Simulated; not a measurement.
Relaxation of [C3H9GeO3]+ (intended: bonds 9 C–H, 3 C–O, 3 Ge–O; reference geometry (rough xTB geometry); pre-relaxed with GFN2-xTB). Method: B3LYP (VWN5)/def2-SVP, restricted as run.

Input:
```yaml
crystal:
  periodic: [false, false, false]
  atoms:
    - { symbol: C, position_ang: [-2.643582, -0.212922, 1.09207] }
    - { symbol: O, position_ang: [-1.605331, 0.430893, 0.330785] }
    - { symbol: Ge, position_ang: [-0.010983, -0.017753, -0.027084] }
    - { symbol: O, position_ang: [0.958993, 0.997004, -0.975648] }
    - { symbol: C, position_ang: [0.668464, 2.189374, -1.727889] }
    - { symbol: O, position_ang: [0.673894, -1.370455, 0.728682] }
    - { symbol: C, position_ang: [1.971634, -1.984573, 0.624569] }
    - { symbol: H, position_ang: [-3.151945, -0.957447, 0.480266] }
    - { symbol: H, position_ang: [-2.262812, -0.670468, 2.004966] }
    - { symbol: H, position_ang: [-3.333243, 0.593125, 1.348032] }
    - { symbol: H, position_ang: [-0.032164, 2.844571, -1.210443] }
    - { symbol: H, position_ang: [1.632141, 2.691675, -1.827229] }
    - { symbol: H, position_ang: [0.282372, 1.925919, -2.712096] }
    - { symbol: H, position_ang: [2.087377, -2.540064, 1.556693] }
    - { symbol: H, position_ang: [1.99382, -2.669286, -0.222662] }
    - { symbol: H, position_ang: [2.771579, -1.249491, 0.536941] }
basis:
  gaussian: { orbitals: def2-SVP }
hamiltonian:
  xc: b3lyp5
total_charge: 1
magnetization:
  spin_polarized: false
relax:
  f_tol: 0.004
  max_steps: 150
  escape_saddle: false
```

Output:

```
[...]
the calculation of the forces begins
reference -65888.49326790 eV, -2421.3574667704 hartree; 41, 41 occupied and 120, 120 virtual orbitals, 1745 factors
relax step  23: F+E_penalty+E_count = -65888.49293410 eV  Δ(F+E_penalty+E_count) = -8.205e-5 eV  max|allowed force component| = 3.566e-2 eV/Å  Δτ_max = 0.0328 Å  (26 SCF iters, accepted)
these checks for a lower state are left out or cut short: starts, cluster_reference, orbital_swaps, neighbouring_geometries, increment
integrals: 0.17 GiB planned
1745 factors; integrals over basis functions are off by at most 3.4e-4 eV
mean field: 1.35 GiB planned
mean field -65888.49307347 eV, -2421.3574596253 hartree, gradient 1.1e-5 eV, S^2 0.000000; 0 other end points of the search recorded, 0 dependent functions left out
the calculation of the forces begins
reference -65888.49340723 eV, -2421.3574718908 hartree; 41, 41 occupied and 120, 120 virtual orbitals, 1745 factors
relax step  24: F+E_penalty+E_count = -65888.49307347 eV  Δ(F+E_penalty+E_count) = -1.394e-4 eV  max|allowed force component| = 2.081e-2 eV/Å  Δτ_max = 0.0066 Å  (25 SCF iters, accepted)
these checks for a lower state are left out or cut short: starts, cluster_reference, orbital_swaps, neighbouring_geometries, increment
integrals: 0.17 GiB planned
1745 factors; integrals over basis functions are off by at most 3.4e-4 eV
mean field: 1.35 GiB planned
mean field -65888.49320825 eV, -2421.3574645784 hartree, gradient 1.5e-5 eV, S^2 0.000000; 0 other end points of the search recorded, 0 dependent functions left out
the calculation of the forces begins
reference -65888.49354188 eV, -2421.3574768391 hartree; 41, 41 occupied and 120, 120 virtual orbitals, 1745 factors
relax step  25: F+E_penalty+E_count = -65888.49320825 eV  Δ(F+E_penalty+E_count) = -1.348e-4 eV  max|allowed force component| = 1.327e-3 eV/Å  Δτ_max = 0.0083 Å  (24 SCF iters, accepted)
these checks for a lower state are left out or cut short: starts, cluster_reference, orbital_swaps, neighbouring_geometries, increment
integrals: 0.17 GiB planned
1745 factors; integrals over basis functions are off by at most 3.4e-4 eV
mean field: 1.35 GiB planned
mean field -65888.49334027 eV, -2421.3574694301 hartree, gradient 8.1e-5 eV, S^2 0.000000; 0 other end points of the search recorded, 0 dependent functions left out
the calculation of the forces begins
reference -65888.49367388 eV, -2421.3574816902 hartree; 41, 41 occupied and 120, 120 virtual orbitals, 1745 factors
relax step  26: F+E_penalty+E_count = -65888.49334027 eV  Δ(F+E_penalty+E_count) = -1.320e-4 eV  max|allowed force component| = 3.852e-3 eV/Å  Δτ_max = 0.0242 Å  (26 SCF iters, accepted)
these checks for a lower state are left out or cut short: starts, cluster_reference, orbital_swaps, neighbouring_geometries, increment
integrals: 0.17 GiB planned
1745 factors; integrals over basis functions are off by at most 3.6e-4 eV
mean field: 1.35 GiB planned
mean field evaluation 160: about -65888.3327 eV, gradient 5.5e0 eV
mean field -65888.49063647 eV, -2421.3573700674 hartree, gradient 1.9e-5 eV, S^2 0.000000; 0 other end points of the search recorded, 0 dependent functions left out
the calculation of the forces begins
reference -65888.49097063 eV, -2421.3573823474 hartree; 41, 41 occupied and 120, 120 virtual orbitals, 1745 factors
relax step  27: F+E_penalty+E_count = -65888.49063647 eV  Δ(F+E_penalty+E_count) = +2.704e-3 eV  max|allowed force component| = 1.308e-1 eV/Å  Δτ_max = 0.0994 Å  (28 SCF iters, rejected (line search))
these checks for a lower state are left out or cut short: starts, cluster_reference, orbital_swaps, neighbouring_geometries, increment
integrals: 0.17 GiB planned
1745 factors; integrals over basis functions are off by at most 3.4e-4 eV
mean field: 1.35 GiB planned
mean field -65888.49342007 eV, -2421.3574723628 hartree, gradient 8.2e-5 eV, S^2 0.000000; 0 other end points of the search recorded, 0 dependent functions left out
the calculation of the forces begins
reference -65888.49375367 eV, -2421.3574846224 hartree; 41, 41 occupied and 120, 120 virtual orbitals, 1745 factors
relax step  28: F+E_penalty+E_count = -65888.49342007 eV  Δ(F+E_penalty+E_count) = -7.980e-5 eV  max|allowed force component| = 4.828e-3 eV/Å  Δτ_max = 0.0155 Å  (27 SCF iters, accepted)
these checks for a lower state are left out or cut short: starts, cluster_reference, orbital_swaps, neighbouring_geometries, increment
integrals: 0.17 GiB planned
1745 factors; integrals over basis functions are off by at most 3.6e-4 eV
mean field: 1.35 GiB planned
mean field -65888.49203745 eV, -2421.3574215524 hartree, gradient 1.2e-5 eV, S^2 0.000000; 0 other end points of the search recorded, 0 dependent functions left out
the calculation of the forces begins
reference -65888.49237163 eV, -2421.3574338332 hartree; 41, 41 occupied and 120, 120 virtual orbitals, 1745 factors
relax step  29: F+E_penalty+E_count = -65888.49203745 eV  Δ(F+E_penalty+E_count) = +1.383e-3 eV  max|allowed force component| = 1.021e-1 eV/Å  Δτ_max = 0.0857 Å  (28 SCF iters, rejected (line search))
these checks for a lower state are left out or cut short: starts, cluster_reference, orbital_swaps, neighbouring_geometries, increment
integrals: 0.17 GiB planned
1745 factors; integrals over basis functions are off by at most 3.4e-4 eV
mean field: 1.35 GiB planned
mean field -65888.49326102 eV, -2421.3574665177 hartree, gradient 1.5e-5 eV, S^2 0.000000; 0 other end points of the search recorded, 0 dependent functions left out
the calculation of the forces begins
reference -65888.49359463 eV, -2421.3574787775 hartree; 41, 41 occupied and 120, 120 virtual orbitals, 1745 factors
relax step  30: F+E_penalty+E_count = -65888.49326102 eV  Δ(F+E_penalty+E_count) = +1.591e-4 eV  max|allowed force component| = 4.244e-2 eV/Å  Δτ_max = 0.0029 Å  (25 SCF iters, rejected (line search))
these checks for a lower state are left out or cut short: starts, cluster_reference, orbital_swaps, neighbouring_geometries, increment
integrals: 0.17 GiB planned
1745 factors; integrals over basis functions are off by at most 3.4e-4 eV
mean field: 1.35 GiB planned
mean field -65888.49342936 eV, -2421.3574727039 hartree, gradient 3.6e-5 eV, S^2 0.000000; 0 other end points of the search recorded, 0 dependent functions left out
the calculation of the forces begins
reference -65888.49376296 eV, -2421.3574849638 hartree; 41, 41 occupied and 120, 120 virtual orbitals, 1745 factors
relax step  31: F+E_penalty+E_count = -65888.49342936 eV  Δ(F+E_penalty+E_count) = -9.283e-6 eV  max|allowed force component| = 3.661e-3 eV/Å  Δτ_max = 0.0014 Å  (20 SCF iters, accepted)
integrals: 0.17 GiB planned
1745 factors; integrals over basis functions are off by at most 3.4e-4 eV
mean field: 1.35 GiB planned
mean field evaluation 192: about -65826.8431 eV, gradient 1.8e2 eV
mean field -65888.49342936 eV, -2421.3574727039 hartree, gradient 3.6e-5 eV, S^2 0.000000; 1 other end points of the search recorded, 0 dependent functions left out
the calculation of the forces begins
reference -65888.49376297 eV, -2421.3574849638 hartree; 41, 41 occupied and 120, 120 virtual orbitals, 1745 factors
Total energy: -65888.49376297 eV, -2421.3574849638 hartree
Atom 0 at    -2.621728    -0.195839     1.075439 Å, force    -0.000284     0.001375    -0.000206 eV/Å
Atom 1 at    -1.612441     0.483657     0.271901 Å, force     0.000241    -0.003661     0.002003 eV/Å
Atom 2 at    -0.001198    -0.002358    -0.003343 Å, force    -0.002506     0.001703     0.000615 eV/Å
Atom 3 at     1.017925     0.945157    -0.988864 Å, force    -0.000414     0.001474    -0.001834 eV/Å
Atom 4 at     0.674774     2.163836    -1.712055 Å, force     0.000688     0.000518     0.000139 eV/Å
Atom 5 at     0.607175    -1.404680     0.752360 Å, force     0.002553    -0.000752    -0.001323 eV/Å
Atom 6 at     1.945760    -1.970366     0.633109 Å, force    -0.000487    -0.000035     0.000955 eV/Å
Atom 7 at    -3.361101    -0.629788     0.388400 Å, force     0.001212     0.001258     0.002098 eV/Å
Atom 8 at    -2.181640    -0.978403     1.709067 Å, force    -0.001775     0.001481    -0.002132 eV/Å
Atom 9 at    -3.092723     0.576645     1.697795 Å, force     0.001351    -0.002196    -0.001080 eV/Å
Atom 10 at    -0.291721     2.573933    -1.387587 Å, force     0.002386    -0.001284    -0.001574 eV/Å
Atom 11 at     1.480072     2.881891    -1.507632 Å, force    -0.002351    -0.001086    -0.000368 eV/Å
Atom 12 at     0.647975     1.921505    -2.783295 Å, force     0.000484     0.001001     0.002531 eV/Å
Atom 13 at     2.276798    -2.200048     1.654653 Å, force    -0.000003     0.000756    -0.002314 eV/Å
Atom 14 at     1.867318    -2.894872     0.044800 Å, force     0.000516     0.001760     0.001803 eV/Å
Atom 15 at     2.644967    -1.270169     0.155206 Å, force    -0.001613    -0.002312     0.000685 eV/Å
Dipole moment:    -0.005966    -0.011663    -0.016922 e Å
```

Vibrations at the relaxed geometry, end of the output:

```
Atom 9 at    -3.092723     0.576645     1.697795 Å, force     0.001348    -0.002200    -0.001074 eV/Å
Atom 10 at    -0.291721     2.573933    -1.387587 Å, force     0.002323    -0.001152    -0.001724 eV/Å
Atom 11 at     1.480072     2.881891    -1.507632 Å, force    -0.002360    -0.001079    -0.000371 eV/Å
Atom 12 at     0.647975     1.921505    -2.783295 Å, force     0.000472     0.000995     0.002523 eV/Å
Atom 13 at     2.276798    -2.200048     1.654653 Å, force     0.000002     0.000755    -0.002313 eV/Å
Atom 14 at     1.867318    -2.894872     0.044800 Å, force     0.000510     0.001769     0.001785 eV/Å
Atom 15 at     2.644967    -1.270169     0.155206 Å, force    -0.001648    -0.002296     0.000652 eV/Å
Dipole moment:    -0.005968    -0.011665    -0.016918 e Å
Vibrations: 39.59 40.10 40.78 77.59 89.34 89.47 125.95 126.20 177.39 213.07 325.23 325.29 597.56 711.56 711.61 1040.54 1040.67 1045.83 1150.39 1150.40 1153.68 1175.30 1178.87 1178.97 1456.93 1456.94 1457.16 1458.07 1458.08 1460.01 1468.31 1468.89 1468.97 3056.57 3056.61 3056.74 3169.67 3169.74 3169.95 3177.02 3177.05 3177.21 cm⁻¹, zero-point energy 3.420060 eV
```

Outcome: the intended bonds are there; minimum. Bonds are judged by distance (1.2 times the sum of covalent radii, 1.32 for bridging hydrogen, 1.5 where pieces are held stiffly; atoms across a flat four-ring of two O, N, S or halogen bridges, and doubly bridged s-block atoms, are not joined).
